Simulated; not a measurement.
Reactions of CH₇ClSi₃, SMILES `[SiH3]C1(Cl)[SiH2][SiH2]1`.

Program: an electronic-structure code. Geometries: PBE0-D4/def2-TZVP. ΔE: electronic, gas phase. CCSD(T)/CBS adds triple-zeta CCSD(T) − MP2 to the extrapolated MP2 energy (def2 sets, frozen cores). This one scheme is used for every species. Functionals use def2-TZVPP. B3LYP here is the variant with VWN-RPA as its local correlation; programs differ in this. For Sc outer-core shells are correlated without core-valence functions, which leaves a few kJ/mol of doubt a bond. Scalar relativity is left out up to krypton. One conformer a species, not always the lowest. Close contacts that the SMILES don't draw, and that count in the energies: H···Si 1.61 Å in `[SiH3]C1(Cl)[SiH2][SiH2]1`; H···Si 1.61 Å in `ClC1[SiH2][SiH2]1`.

```json
{"reaction": "`[SiH3]C1(Cl)[SiH2][SiH2]1` + `NC=O` → `NC(=O)[SiH3]` + `ClC1[SiH2][SiH2]1`", "PBE-D4 (eV)": "0.32", "B3LYP-D4 (eV)": "0.35", "B2PLYP (eV)": "0.31", "HF/CBS(def2) (eV)": "0.32", "CCSD(T)/CBS(def2) (eV)": "0.39"}
{"reaction": "`[SiH3]C1(Cl)[SiH2][SiH2]1` + `[NH2][Sc]([OH])[OH]` → `[NH2][Sc]([OH])[O][SiH3]` + `ClC1[SiH2][SiH2]1`", "PBE-D4 (eV)": "-0.85", "B3LYP-D4 (eV)": "-0.99", "B2PLYP (eV)": "-1.07", "HF/CBS(def2) (eV)": "-1.35", "CCSD(T)/CBS(def2) (eV)": "-0.98"}
{"reaction": "`[SiH3]C1(Cl)[SiH2][SiH2]1` + `BOCO` → `BOCO[SiH3]` + `ClC1[SiH2][SiH2]1`", "PBE-D4 (eV)": "-0.55", "B3LYP-D4 (eV)": "-0.70", "B2PLYP (eV)": "-0.75", "HF/CBS(def2) (eV)": "-0.95", "CCSD(T)/CBS(def2) (eV)": "-0.65"}
{"reaction": "`[SiH3]C1(Cl)[SiH2][SiH2]1` + `C=C[SiH](C)O` → `C=C[SiH](C)O[SiH3]` + `ClC1[SiH2][SiH2]1`", "PBE-D4 (eV)": "-0.79", "B3LYP-D4 (eV)": "-0.97", "B2PLYP (eV)": "-1.00", "HF/CBS(def2) (eV)": "-1.27", "CCSD(T)/CBS(def2) (eV)": "-0.92"}
{"reaction": "`[SiH3]C1(Cl)[SiH2][SiH2]1` + `FCS` → `FCS[SiH3]` + `ClC1[SiH2][SiH2]1`", "PBE-D4 (eV)": "-0.38", "B3LYP-D4 (eV)": "-0.36", "B2PLYP (eV)": "-0.40", "HF/CBS(def2) (eV)": "-0.46", "CCSD(T)/CBS(def2) (eV)": "-0.34"}
{"reaction": "`[SiH3]C1(Cl)[SiH2][SiH2]1` + `NC[SiH2]S` → `NC[SiH2]S[SiH3]` + `ClC1[SiH2][SiH2]1`", "PBE-D4 (eV)": "-0.52", "B3LYP-D4 (eV)": "-0.48", "B2PLYP (eV)": "-0.48", "HF/CBS(def2) (eV)": "-0.48", "CCSD(T)/CBS(def2) (eV)": "-0.45"}
```

Largest T1 diagnostic: 0.016, for `NC(=O)[SiH3]`.

Wall times of runs on species here (6 to 16 atoms): PBE-D4/def2-TZVPP single point (14 runs), 0.35 to 7 s each on 2 to 4 threads, plus one NVIDIA H100 GPU for 3 of the runs; B3LYP-D4/def2-TZVPP single point (14 runs), 0.4 to 9.5 s each on 2 to 4 threads, plus one NVIDIA H100 GPU for 3 of the runs; PBE0-D4/def2-TZVP relaxation (14 runs), 1.9 s to 1.8 min each on 2 to 4 threads, plus one NVIDIA H100 GPU for 3 of the runs; PBE0-D4/def2-TZVP vibrational analysis (11 runs), 7 s to 7.6 min each on 2 to 4 threads, plus one NVIDIA H100 GPU for 2 of the runs. They ran on various AMD EPYC, Arm Neoverse and Intel Xeon processors (where recorded). Some hosts and some GPUs were shared, so the times are rough. The program was a development build.
